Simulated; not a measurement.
# Cost against result

Saddle point of CH7ClOSi, closed shell (CH₅ClSi ([CH3][SiH2][Cl]) + H₂O → SiH₃ClO ([OH][SiH2][Cl]) + CH₄; bonds formed: Si1–O7, C2–H6; bonds broken: Si1–C2, H6–O7), PBE0-D4/def2-TZVP structure:

```tsv
atom	x (Å)	y (Å)	z (Å)
Si1	-0.4491	0.4300	-0.7496
C2	0.3237	-1.0047	0.6575
H3	-1.8879	0.6869	-0.5763
H4	0.4394	1.1772	-1.6689
Cl5	-0.6754	-1.2230	-2.1052
H6	0.3296	0.2798	0.8493
O7	-0.0013	1.5405	0.6712
H8	0.6934	-0.9517	1.6950
H9	1.0935	-1.4786	0.0547
H10	-0.5798	-1.6110	0.6878
H11	0.7138	2.1550	0.4846
```

Barriers are electronic and count from the start structure reached by relaxing down the imaginary mode.

Computed with an electronic-structure code (basis: as named in each row); correlated methods freeze the cores. B3LYP uses VWN-RPA correlation. Extrapolation: Hartree–Fock as exp(−7.88 √X), correlation as X^−2.97.

Times are rough, for one single point on 4 threads of a shared host (Intel Xeon).

The estimate by CCSD(T) at an estimated basis limit (MP2 extrapolated from triple and quadruple zeta, plus CCSD(T) − MP2 in triple zeta) is 203.5 kJ/mol.

```json
{"method": "HF", "basis": "STO-3G", "time (s)": "under 1", "barrier (kJ/mol)": "400.8", "method less estimate": "197.3"}
{"method": "PBE-D4", "basis": "STO-3G", "time (s)": "under 1", "barrier (kJ/mol)": "179.8", "method less estimate": "-23.7"}
{"method": "SPW92", "basis": "def2-SVP", "time (s)": "under 1", "barrier (kJ/mol)": "128.6", "method less estimate": "-75.0"}
{"method": "B3LYP-D4", "basis": "6-31G", "time (s)": "1", "barrier (kJ/mol)": "217.4", "method less estimate": "13.9"}
{"method": "PBE-D4", "basis": "def2-SVP", "time (s)": "1", "barrier (kJ/mol)": "166.5", "method less estimate": "-37.0"}
{"method": "PBE0-D4", "basis": "def2-SVP", "time (s)": "2", "barrier (kJ/mol)": "187.6", "method less estimate": "-16.0"}
{"method": "SPW92", "basis": "def2-TZVPP", "time (s)": "2", "barrier (kJ/mol)": "131.8", "method less estimate": "-71.7"}
{"method": "BLYP-D4", "basis": "def2-TZVPP", "time (s)": "3", "barrier (kJ/mol)": "188.7", "method less estimate": "-14.8"}
{"method": "PBE-D4", "basis": "def2-TZVPP", "time (s)": "4", "barrier (kJ/mol)": "168.5", "method less estimate": "-35.0"}
{"method": "wB97M-V", "basis": "def2-SVP", "time (s)": "5", "barrier (kJ/mol)": "196.3", "method less estimate": "-7.2"}
{"method": "BHLYP-D4", "basis": "def2-TZVPP", "time (s)": "5", "barrier (kJ/mol)": "220.5", "method less estimate": "17.0"}
{"method": "CCSD(T)", "basis": "def2-SVP", "time (s)": "6", "barrier (kJ/mol)": "227.1", "method less estimate": "23.6"}
{"method": "PBE0-D4", "basis": "def2-TZVPP", "time (s)": "6", "barrier (kJ/mol)": "185.6", "method less estimate": "-17.9"}
{"method": "r2SCAN-D4", "basis": "def2-TZVPP", "time (s)": "6", "barrier (kJ/mol)": "179.7", "method less estimate": "-23.8"}
{"method": "B3LYP-D4", "basis": "def2-TZVPP", "time (s)": "6", "barrier (kJ/mol)": "200.4", "method less estimate": "-3.1"}
{"method": "CAM-B3LYP-D4", "basis": "def2-TZVPP", "time (s)": "8", "barrier (kJ/mol)": "201.5", "method less estimate": "-2.0"}
{"method": "r2SCAN0-D4", "basis": "def2-TZVPP", "time (s)": "8", "barrier (kJ/mol)": "191.7", "method less estimate": "-11.9"}
{"method": "RPA on PBE", "basis": "def2-TZVPP", "time (s)": "8", "barrier (kJ/mol)": "205.7", "method less estimate": "2.2"}
{"method": "B97M-V", "basis": "def2-TZVPP", "time (s)": "11", "barrier (kJ/mol)": "201.2", "method less estimate": "-2.3"}
{"method": "B2PLYP", "basis": "def2-TZVPP", "time (s)": "11", "barrier (kJ/mol)": "204.1", "method less estimate": "0.6"}
{"method": "PBE-QIDH", "basis": "def2-TZVPP", "time (s)": "11", "barrier (kJ/mol)": "196.2", "method less estimate": "-7.3"}
{"method": "wB97X-V", "basis": "def2-TZVPP", "time (s)": "14", "barrier (kJ/mol)": "200.6", "method less estimate": "-2.9"}
{"method": "wB97M-V", "basis": "def2-TZVPP", "time (s)": "14", "barrier (kJ/mol)": "196.2", "method less estimate": "-7.3"}
{"method": "MP2", "basis": "def2-QZVPP", "time (s)": "38", "barrier (kJ/mol)": "194.4", "method less estimate": "-9.1"}
{"method": "CCSD(T)", "basis": "def2-TZVPP", "time (s)": "130", "barrier (kJ/mol)": "206.2", "method less estimate": "2.7"}
```

All methods are single points on the PBE0-D4 structures.

T1 diagnostic: at most 0.011.

Labels in which every atom is bracketed show which atoms are joined, not bond orders.
